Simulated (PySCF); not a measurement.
methyl ethyl ether (C3H8O), singlet, at a GFN2-xTB geometry, with bond 6-2 (C–H) at 2.0 times its length. The run is spin-restricted, which describes a bond stretched this far poorly; no broken-symmetry unrestricted solution was tried.

Input for PySCF:
```python
from pyscf import gto, scf

mol = gto.Mole()
mol.atom = '''
    O     0.022172   -0.706372   -0.008918
    C    -0.001910    0.703791    0.009063
    C     1.319408   -1.235776   -0.004276
    C    -1.449207    1.167504    0.002248
    H     0.515371    1.075025    0.908962
    H     1.064144    1.492206   -1.752406
    H     1.215575   -2.318745   -0.019167
    H     1.887160   -0.910900   -0.886220
    H     1.871403   -0.933890    0.895656
    H    -1.949854    0.799068   -0.888595
    H    -1.965443    0.776323    0.874298
    H    -1.492447    2.252984    0.015870
'''
mol.basis = 'sto-3g'
mol.charge = 0
mol.spin = 0
mol.verbose = 4
mol.build()

mf = scf.RHF(mol)
mf.kernel()
```

Predict the number of basis functions from PySCF with HF/STO-3G.

28

Give the dipole moment at the level HF/STO-3G.

1.19 D

Predict the Mulliken (on the basis functions themselves) charges in atom order from HF/STO-3G.

O1 -0.24, C2 0.11, C3 -0.05, C4 -0.19, H5 0.05, H6 -0.12, H7 0.08, H8 0.07, H9 0.06, H10 0.08, H11 0.08, H12 0.07

Estimate the total energy that HF/STO-3G returns for this input.

-190.4558 Eh
